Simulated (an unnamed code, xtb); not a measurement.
Stretching the O4–H5 bond in AlFH2O (SMILES [OH][AlH][F]) (multiplicity 1 held, fragments rigid). Energies count from the point at 0.958 Å.
Geometry at that point (charge 0, multiplicity 1):
```tsv
atom	x (Å)	y (Å)	z (Å)
Al	-0.2244	-0.3699	0.1214
H	-1.0285	-1.6418	0.5186
F	1.2464	-0.0753	0.8183
O	-0.8547	0.7027	-1.0173
H	-0.4341	1.5074	-1.3228
```

```tsv
level	energy at R = 3.066 Å (kcal/mol)	cost
GFN2-xTB	137.31	-
R-HF/cc-pV(D+d)Z	221.79	-
U-HF/cc-pV(D+d)Z	92.06	-
R-MP2/cc-pV(D+d)Z	145.12	-
U-MP2/cc-pV(D+d)Z	125.96	-
R-SCS-MP2/cc-pV(D+d)Z	134.33	-
U-SCS-MP2/cc-pV(D+d)Z	124.32	-
R-CCSD/cc-pV(D+d)Z	136.07	-
U-CCSD/cc-pV(D+d)Z	121.36	-
R-CCSD(T)/cc-pV(D+d)Z	112.97	-
U-CCSD(T)/cc-pV(D+d)Z	122.14	-
CASSCF(4,3)/cc-pV(D+d)Z	106.59	-
SC-NEVPT2 on CASSCF(4,3)/cc-pV(D+d)Z	125.40	×1
FIC-NEVPT4(SD) on CASSCF(4,3)/cc-pV(D+d)Z	121.82	×1
FIC-MRCISD on CASSCF(4,3)/cc-pV(D+d)Z	119.47	-
FIC-MRCISD+Q on CASSCF(4,3)/cc-pV(D+d)Z	121.20	×1
```

The rows run from 92.06 (U-HF/cc-pV(D+d)Z) to 221.79 kcal/mol (R-HF/cc-pV(D+d)Z). In cc-pV(D+d)Z the value moves R-HF 221.79, R-MP2 145.12, R-CCSD 136.07, R-CCSD(T) 112.97, a shift of -108.82 from R-HF to R-CCSD(T). With the bond this far broken, coupled cluster on a closed-shell reference fails: R-CCSD ends too high and the perturbative triples pull R-CCSD(T) too low (FIC-MRCISD+Q gives 121.20), so these two values show a failure of the method and not the bond's true energy.

Restricted levels (R-, RO-) in cc, def2 and unpolarised 6-31G sets keep to the state of the molecule at rest. U- levels take the lowest unrestricted solution at each point, which mixes spins at long bonds. Active spaces are followed from a long bond inwards. Levels need not reach the same state.

Correlated levels freeze the cores.

Doubts at one or more of the structures used: a restricted determinant that unrestricted orbitals would lower (R-HF/cc-pV(D+d)Z, R-MP2/cc-pV(D+d)Z, R-SCS-MP2/cc-pV(D+d)Z, R-CCSD/cc-pV(D+d)Z, R-CCSD(T)/cc-pV(D+d)Z); a spin-contaminated determinant (U-HF/cc-pV(D+d)Z, U-MP2/cc-pV(D+d)Z, U-SCS-MP2/cc-pV(D+d)Z, U-CCSD/cc-pV(D+d)Z, U-CCSD(T)/cc-pV(D+d)Z); other coupled-cluster roots lie near (R-CCSD/cc-pV(D+d)Z, R-CCSD(T)/cc-pV(D+d)Z); active orbitals that take no part (CASSCF(4,3)/cc-pV(D+d)Z, SC-NEVPT2 on CASSCF(4,3)/cc-pV(D+d)Z, FIC-NEVPT4(SD) on CASSCF(4,3)/cc-pV(D+d)Z, FIC-MRCISD on CASSCF(4,3)/cc-pV(D+d)Z, FIC-MRCISD+Q on CASSCF(4,3)/cc-pV(D+d)Z).

Run with the unnamed code (Gaussian basis) for Hartree–Fock, density functionals and correlated methods; xtb for the GFN methods. Values without a source in brackets are computed. The GFN methods have no spin term and hold the electronic entropy of 300 K.

Costs are rough ratios of core time to FIC-NEVPT4(SD) on CASSCF(4,3)/cc-pV(D+d)Z (about 3 s over the structures, on one shared machine); a dash marks a level with no comparable run of its own.

The unnamed code is a first-principles code.
